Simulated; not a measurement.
Relative stability

Two relaxed structures of C2H6BN, singlet (PBE0-D4/def2-TZVP; forces vanish, vibrations not checked).

A:

```
10
angstrom
B -1.1099 0.8107 -0.8633
C -0.1778 -0.1929 -0.0869
C 0.3177 -1.4684 0.4451
N 0.2475 0.9929 0.0025
H -0.9829 0.9111 -2.0535
H -0.4628 -1.9266 1.0585
H 1.2323 -1.3591 1.0339
H 0.4949 -2.1565 -0.3859
H 1.0568 1.3829 0.4734
H -2.1184 1.1885 -0.3313
```

B:

```
10
angstrom
B -0.5830 0.0603 -1.3188
C -0.0621 0.4658 -0.1033
C 0.0328 -0.9930 -0.2110
N 0.3354 1.4179 0.9209
H -1.0847 0.1706 -2.3877
H -0.1337 1.2452 1.8171
H 0.9987 -1.4798 -0.4004
H -0.6413 -1.6423 0.3629
H 1.3440 1.3895 1.1089
H 0.0996 2.3645 0.6214
```

Basis: def2-TZVPP; cores frozen in the correlated methods. B3LYP uses VWN-RPA correlation.

(1) Which structure is lower at CCSD(T), and by how much? (Judge from chemistry; the value comes from the calculation.)

T1 diagnostic: at most 0.014.

## Answers

(1) Computed: A, by 234.6 kJ/mol (electronic energy, against the other). By their contacts, A is C₂H₆BN ([CH3][C]1[BH2][NH]1) and B is C₂H₆BN ([NH3][C]1[BH][CH2]1).

All methods give the same order:

```
   method  E(B) − E(A) (kJ/mol)
   PBE-D4                 216.9
r2SCAN-D4                 228.2
  PBE0-D4                 222.1
 B3LYP-D4                 234.8
  wB97M-V                 232.4
       HF                 267.9
      MP2                 224.7
     CCSD                 238.2
  CCSD(T)                 234.6
```

Labels in which every atom is bracketed show which atoms are joined, not bond orders.

For scale, one of the runs: CCSD(T)/def2-TZVPP, 208 basis functions, launched by `dft run in.yaml --threads 2 --pin off --events-out ev --progress --plain --max-ram 4352MiB`. Hardware: 2 CPU threads of an Arm Neoverse V1, shared host. Wall time 81 s; peak host memory 2.9 GiB.
